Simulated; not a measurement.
Reactions of C₂H₄BFS (`C=C(F)BS`).

Isolated molecules relaxed with PBE0-D4/def2-TZVP; ΔE leaves out vibrations. CCSD(T)/CBS is the MP2 limit (def2-TZVPP, def2-QZVPP) plus CCSD(T) − MP2 in def2-TZVPP, frozen cores. This one scheme is used for every species. For Se outer-core shells are correlated without core-valence functions, which leaves a few kJ/mol of doubt a bond. Scalar relativity is left out up to krypton. One conformer a species, not always the lowest.

```
                                                               reaction  CCSD/CBS(def2) (eV)  CCSD(T)/CBS(def2) (eV)
                                      `C=C(F)BS` + NH₃ → `NBS` + `C=CF`                -0.92                   -0.89
                                `C=C(F)BS` + CH₃NH₂ → `NBS` + `C=C(C)F`                -1.62                   -1.60
`C=C(F)BS` + `[AlH2][SiH2]O[SiH3]` → `[SiH3]OBS` + `C=C(F)[SiH2][AlH2]`                 0.06                    0.04
        `C=C(F)BS` + `F[SiH](F)[SiH3]` → `C=C(F)B[SiH3]` + `F[SiH](F)S`                 0.36                    0.37
                `C=C(F)BS` + `C[Se][AlH2]` → `C[Se][AlH][BH]S` + `C=CF`                 0.40                    0.39
                        `C=C(F)BS` + `OB(S)Cl` → `C=C(F)BO` + `SB(S)Cl`                 0.06                    0.06
                                `C=C(F)BS` + `CCF` → `CCBS` + `C=C(F)F`                 0.10                    0.10
                            `C=C(F)BS` + `C=CF` → `C=C(F)/C=C/F` + `BS`                 0.32                    0.31
                    `C=C(F)BS` + `CS[SiH2]O` → `CSBS` + `C=C(F)[SiH2]O`                 0.17                    0.16
                        `C=C(F)BS` + `O[SiH2]F` → `F[SiH2]OBS` + `C=CF`                -0.96                   -0.93
```

Largest T1 diagnostic: 0.015, for `BS`.

Wall-clock times of runs on species here (4 to 11 atoms): PBE0-D4/def2-TZVPP single point (27 runs), 0.46 to 5.5 s each; MP2/def2-QZVPP single point (23 runs), 4.9 to 38 s each; PBE0-D4/def2-TZVP relaxation (27 runs), 2.4 s to 2.7 min each; PBE0-D4/def2-TZVP vibrational analysis (22 runs), 7.5 s to 4.3 min each. They ran on 2 to 4 threads of various AMD EPYC, Arm Neoverse and Intel Xeon processors (where recorded). Some hosts were shared with other jobs. The program was a development build.
